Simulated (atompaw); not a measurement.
gallium PAW (atompaw): all-electron and pseudo phase curves

- Element: Ga
- Generator: atompaw 4.2.0.5
- Type: PAW
- Functional: PBE
- Relativity: scalar-relativistic
- Frozen core: [Ar] 3d10
- Valence charge: 3
- Reference configuration: 4s1 4p0 (charge +2)
- Partial waves: 4s (bound): rc 1.75 bohr; 4s channel at 0.2 Ry: rc 1.75 bohr; 4p (bound, empty): rc 1.75 bohr; 4p channel at 1 Ry: rc 1.75 bohr; 4d channel at -0.2 Ry: rc 1.70 bohr
- Local potential: troulliermartins scheme with l = 3 at -0.5 Ry, radius 1.60 bohr
- Core correction: smooth core density matched at 1.70 bohr
- Augmentation charge: sinc compensation charge, radius 1.55 bohr; PAW radius 1.75 bohr; waves and projectors: custom polynom gramschmidtortho

The phase is arctan(r·u′/u) with u = r·R(r), unwrapped; energies in Ry, scanned from -4 to 5 Ry. A pole is an energy at which the radial function vanishes at the test radius. The pseudo phase is shifted by a multiple of π to meet the all-electron one at the reference energy, and phase errors are pseudo minus all-electron; the curves can meet again beyond the range given. Levels narrower than the energy grid can be missing from the lists of poles.

```tsv
channel	radius (bohr)	reference energy (Ry)	poles, all-electron	poles, pseudo	unbroken range about the reference energy with phases within 0.05 rad	phase error 1 Ry above the reference energy (rad)
s	1.76	-1.92	3.30	3.30	the whole range	-0.000
p	1.76	-1.30	none	none	the whole range	+0.000
d	1.76	-0.20	-2.60	0.91	-1.3 to 0.2	-2.152
```

Note: ghost states, extra bound levels that the all-electron valence spectrum of the same l lacks: s at -237.3 eV, p at -77.1 eV. A true bound ghost makes a file unfit for plane-wave use.

Phases in the d channel:

```csv
E (Ry),all-electron,pseudo
-4.00,1.154,-1.827
-3.52,0.981,-1.839
-3.04,-0.465,-1.851
-2.56,-1.595,-1.866
-2.08,-1.754,-1.884
-1.60,-1.832,-1.905
-1.12,-1.894,-1.932
-0.64,-1.958,-1.970
-0.16,-2.034,-2.035
0.32,-2.137,-2.218
0.80,-2.288,-4.441
1.28,-2.530,-4.974
1.76,-2.919,-5.087
2.24,-3.428,-5.166
2.72,-3.862,-5.245
3.20,-4.139,-5.338
3.68,-4.308,-5.456
4.16,-4.418,-5.613
4.64,-4.494,-5.824
```

Run time: the atompaw run behind this took 2.7 s on one thread (processor not recorded).
